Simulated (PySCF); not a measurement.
NICS in rings of unrelated molecules.

NICS is the negative of the GIAO shielding at a point without a nucleus: at the ring centre (0) and 1 Å above and below it (1); zz is the component along the ring normal. Level: GIAO PBE0/pcSseg-1 (PySCF, non-relativistic, gas phase) on the GFN2-xTB geometries, one conformer each. Atom numbers follow the mapped SMILES.

Task: Order these rings by mean NICS(1)zz, lowest (most negative) first (ppm).
A. ring C1–C2–C7–C8–C9 in `[CH:1]1=[C:2]([P-:3][CH:4]2[CH2:5][CH2:6]2)[CH2:7][CH2:8][CH2:9]1` (charge -1)
B. ring C1–C2–C3–C4–C5–C6–C7–C8 in `[CH:1]1=[CH:2]\[CH:3]=[CH:4]/[CH:5]=[CH:6]\[CH:7]=[CH:8]/1`
C. ring C3–C4–Si5–Si7 in `[CH3:1][S:2][C:3]1=[CH:4][Si@@H:5]([NH2:6])[Si@@H:7]1[CH3:8]`
D. ring Si2–C3–C4–Si5–O7 in `[OH:1][Si@@H:2]1[CH2:3][CH2:4][Si@@H:5]([OH:6])[O:7]1`
E. ring N4–N5–C6–C7–C8 in `[CH2:1]=[CH:2][CH2:3][n:4]1[n:5][cH:6][cH:7][c:8]1[O:9][CH3:10]`
F. ring C4–C5–C6 in `[CH3:1][C:2](=[O:3])[C@@H:4]1[CH2:5][C@@:6]1([SiH3:7])[CH2:8][NH2:9]`
G. ring C2–C3–O4–C5–C6 in `[F:1][C:2]1=[CH:3][O:4][CH2:5][C@@H:6]1[C:7]([F:8])([F:9])[F:10]`

Result: E (-27.0), F (-25.0), A (-3.5), G (-2.1), D (-0.9), C (2.7), B (5.0).

```json
{"SMILES": "C=CCn1nccc1OC", "ring": "5-membered ring with 2 N; formal bonds all aromatic", "NICS(0)": "-13.6", "NICS(1)": "-10.9", "NICS(1)zz": "-27.0", "HOMA": "0.95", "rms pucker (Å)": "0.00", "ring atoms with four or more neighbours": "0"}
{"SMILES": "CC(=O)[C@@H]1C[C@@]1([SiH3])CN", "ring": "3-membered carbocycle; formal bonds all single", "NICS(0)": "-46.5", "NICS(1)": "-8.9", "NICS(1)zz": "-25.0", "HOMA": "–", "rms pucker (Å)": "0.00", "ring atoms with four or more neighbours": "3"}
{"SMILES": "C1=C([P-]C2CC2)CCC1", "ring": "5-membered carbocycle; formal bonds 1 double, 4 single", "NICS(0)": "-3.0", "NICS(1)": "-3.3", "NICS(1)zz": "-3.5", "HOMA": "–", "rms pucker (Å)": "0.10", "ring atoms with four or more neighbours": "3"}
{"SMILES": "FC1=COC[C@@H]1C(F)(F)F", "ring": "5-membered ring with O; formal bonds 1 double, 4 single", "NICS(0)": "-6.2", "NICS(1)": "-2.2", "NICS(1)zz": "-2.1", "HOMA": "–", "rms pucker (Å)": "0.01", "ring atoms with four or more neighbours": "2"}
{"SMILES": "O[Si@@H]1CC[Si@@H](O)O1", "ring": "5-membered ring with O and 2 Si; formal bonds all single", "NICS(0)": "-4.0", "NICS(1)": "-2.9", "NICS(1)zz": "-0.9", "HOMA": "–", "rms pucker (Å)": "0.15", "ring atoms with four or more neighbours": "4"}
{"SMILES": "CSC1=C[Si@@H](N)[Si@@H]1C", "ring": "4-membered ring with 2 Si; formal bonds 1 double, 3 single", "NICS(0)": "-0.6", "NICS(1)": "-3.4", "NICS(1)zz": "2.7", "HOMA": "–", "rms pucker (Å)": "0.00", "ring atoms with four or more neighbours": "2"}
{"SMILES": "C1=C\\C=C/C=C\\C=C/1", "ring": "8-membered carbocycle; formal bonds 4 double, 4 single", "NICS(0)": "1.8", "NICS(1)": "-2.1", "NICS(1)zz": "5.0", "HOMA": "-0.26", "rms pucker (Å)": "0.41", "ring atoms with four or more neighbours": "0"}
```

NICS(0) gives another order. The isotropic NICS(1) gives another order. HOMA uses Krygowski's 1993 parameters; it is left out where a ring has a four-coordinate atom, a triple bond, no multiple bond or a kind of bond without parameters. NICS(1) and NICS(1)zz are means over the two faces.

Cost: 7 timed runs behind this (PBE0/pcSseg-1 NMR shielding; inputs of 14 to 22 atoms) needed 21 s to 2.7 min of wall time each (median 63 s), on one thread of various Arm Neoverse and Intel Xeon processors (where recorded). Some hosts were shared with other jobs, which can slow a run.
